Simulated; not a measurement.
Species: MgCl, charge 1, multiplicity 1. SMILES: [Mg+][Cl]
Geometry from a B3LYP-D3(BJ)/def2-TZVP optimisation:
```
Mg
Cl 1 2.1176
```
Charge +1, spin multiplicity 1.

Wanted: vertical triplet-singlet gap (E(triplet) - E(singlet); each state is the SCF solution reached for its spin), in kcal/mol. Conventions: valence correlation only, UHF/UKS for unpaired electrons, spin-orbit terms neglected. No relativistic terms. Basis-set limits of correlation are two-point, X^-3; Hartree-Fock from the larger set. [CCSD(T)-MP2]/basis is that difference in the basis named.

```
level                                                        program  vertical triplet-singlet gap (kcal/mol)  minus last row
-----------------------------------------------------------  -------  ---------------------------------------  --------------
PBE/def2-TZVPD                                               unnamed                                     81.2            -5.3
r2SCAN/def2-TZVPD                                            unnamed                                     81.4            -5.1
BHLYP/def2-TZVPD                                             unnamed                                     75.3           -11.2
CAM-B3LYP/def2-TZVPD                                         unnamed                                     77.4            -9.1
B2PLYP/def2-TZVPD                                            unnamed                                     80.3            -6.2
MP2/def2-QZVPPD                                              unnamed                                     87.5             1.0
RI-MP2/CBS(def2-TZVPPD,def2-QZVPPD)                          unnamed                                     89.2             2.7
SCS-MP2/def2-TZVPPD                                          unnamed                                     83.3            -3.2
SCS-MP2/def2-QZVPPD                                          unnamed                                     86.2            -0.3
CCSD/def2-SVPD                                               unnamed                                     78.4            -8.1
CCSD/def2-TZVPPD                                             unnamed                                     80.1            -6.4
CCSD/def2-QZVPPD                                             unnamed                                     82.6            -3.9
CCSD(T)/def2-SVPD                                            unnamed                                     79.7            -6.8
RI-MP2/CBS(def2-TZVPPD,def2-QZVPPD)+[CCSD(T)-MP2]/def2-SVPD  unnamed                                     86.6             0.1
CCSD(T)/CBS(def2-TZVPPD,def2-QZVPPD)                         unnamed                                     86.5             0.0
```
